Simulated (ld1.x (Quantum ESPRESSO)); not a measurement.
# Pseudopotential generation for Bi (Z = 83): TM, revPBE, scalar-relativistic.

- Element: bismuth (Bi)
- Generator: ld1.x (Quantum ESPRESSO) 7.5
- Type: norm-conserving Troullier–Martins (Kleinman–Bylander form)
- Functional: revPBE
- Relativity: scalar-relativistic
- Frozen core: [Kr] 4d10 4f14
- Valence charge: 23
- Reference configuration: 5s2 5p6 5d10 6s2 6p3
- Partial waves: 5s (bound): rc 1.20 bohr; 5p (bound): rc 1.35 bohr; 5d (bound): rc 2.00 bohr
- Local potential: the d channel
- Core correction: Bessel-smoothed model core inside 0.55 bohr

Occupied shells without a wave of their own: 6p, 6s. They enter only through the test configuration that unscreens the potential, and ld1.x also counts them in the model core charge.

What the tests gave:

* Cutoffs needed: 120 Ry and 200 Ry (the cutoffs (Ry, on a coarse ladder) from which the occupation-weighted sum of valence levels, in a spherical-Bessel basis at the reference potential, stays within 10 and 1 mRy of its value at 400 Ry)
* Ghost test: no extra level below or beside the all-electron valence levels (s, p, d, f tested) (spherical-Bessel basis up to 400 Ry, 20 bohr box)
* Largest excitation error: +2840 meV (all-electron minus pseudo) for 5s2 5p6 5d10 6s0 6p5, out of 7 test configurations

The potential misses its own reference levels by up to 1.6 eV, so it is not fit for use. ld1.x takes every shell without a wave as core, so the model core holds the 6p, 6s electrons as well and exchange and correlation see them twice. This cancels in the reference configuration, but the file is broken for other ones, and its errors say nothing about a proper core correction.

Generation and tests took about 3 s on one core of a shared server CPU.
